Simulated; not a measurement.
`CC[SiH2][AlH2]` + `[OH][GaH][OH]` → `[AlH2][SiH3]` + `C[CH2][Ga]([OH])[OH]`  (redistribution)

Gas-phase electronic energies from the program, PBE0-D4/def2-TZVP geometries. CBS: MP2 limit from def2 TZ/QZ plus the TZ coupled-cluster correction, frozen cores. This one scheme is used for every species. DFT in def2-TZVPP. B3LYP here is the variant with VWN-RPA as its local correlation; programs differ in this. For Ga outer-core shells are correlated without core-valence functions, which leaves a few kJ/mol of doubt a bond. Scalar relativity is left out up to krypton. Each species was taken in one conformer, which may not be the lowest.

`CC[SiH2][AlH2]`:

Cartesian coordinates in Å:
```
C -0.964 1.161 -0.903
C 0.437 1.148 -0.302
Si 1.098 -0.597 -0.007
Al -0.309 -1.947 1.492
H -1.687 0.677 -0.241
H -1.318 2.180 -1.082
H -0.992 0.633 -1.861
H 0.447 1.686 0.652
H 1.140 1.675 -0.956
H 1.215 -1.294 -1.326
H 2.487 -0.526 0.544
H 0.035 -3.473 1.784
H -1.589 -1.323 2.207
```

`[OH][GaH][OH]`:

Cartesian coordinates in Å:
```
O 0.929 -0.967 0.472
Ga 0.080 0.457 -0.193
O -1.685 0.252 -0.207
H 1.884 -0.894 0.496
H 0.753 1.750 -0.711
H -1.961 -0.598 0.144
```

`[AlH2][SiH3]`:

Cartesian coordinates in Å:
```
Al -0.430 1.270 -0.429
Si 0.338 -0.946 0.303
H 0.315 2.069 -1.583
H -1.700 1.927 0.263
H 0.673 -0.930 1.757
H -0.738 -1.963 0.119
H 1.542 -1.427 -0.431
```

`C[CH2][Ga]([OH])[OH]`:

```xyz
12

C    -0.740   -1.651    0.409
C    -0.140   -0.381    1.002
Ga    0.419    0.942   -0.321
O     0.221    0.621   -2.074
O     1.143    2.510    0.157
H    -1.033   -2.353    1.196
H    -0.034   -2.166   -0.245
H    -1.628   -1.438   -0.189
H     0.736   -0.607    1.618
H    -0.848    0.116    1.672
H     0.520    1.320   -2.657
H     1.384    3.088   -0.569
```

```csv
level,ΔE (kcal/mol)
r2SCAN-D4,0.9
B3LYP-D4,0.2
ωB97X-V,0.8
PBE,0.3
PBE0,0.6
HF/def2-QZVPP,0.7
MP2/def2-QZVPP,-0.3
HF/CBS(def2),0.7
```

(1) What does CCSD(T)/CBS give? (Estimate.)

Largest T1 diagnostic among the species: 0.015.

## Answers

(1) The calculation gave: -0.8 kcal/mol. The listed levels differ from it by 1.7, 1.0, 1.6, 1.1, 1.4, 1.5, 0.5, 1.5 kcal/mol.

CCSD(T)/CBS has its own doubt, a few kJ/mol and more with outer-core shells, so smaller differences from it don't rank the levels.

Wall times of runs on species here (6 to 13 atoms): PBE0-D4/def2-TZVPP single point (4 runs), 1.1 to 3.4 s each on 2 to 4 threads; r2SCAN-D4/def2-TZVPP single point (4 runs), 2 to 5.5 s each on 2 to 4 threads; B3LYP-D4/def2-TZVPP single point (4 runs), 1.4 to 5.5 s each on 2 to 4 threads; PBE0-D4/def2-TZVP relaxation (4 runs), 5.5 s to 2.7 min each on 2 to 4 threads; MP2/def2-QZVPP single point (3 runs), 5.5 to 27 s each on 4 threads; CCSD(T)/def2-TZVPP single point (4 runs), 9 s to 5.3 min each on 2 to 4 threads. They ran on Arm Neoverse V1 or Arm Neoverse V2 (where recorded). Some hosts were shared, and the program was a development build.
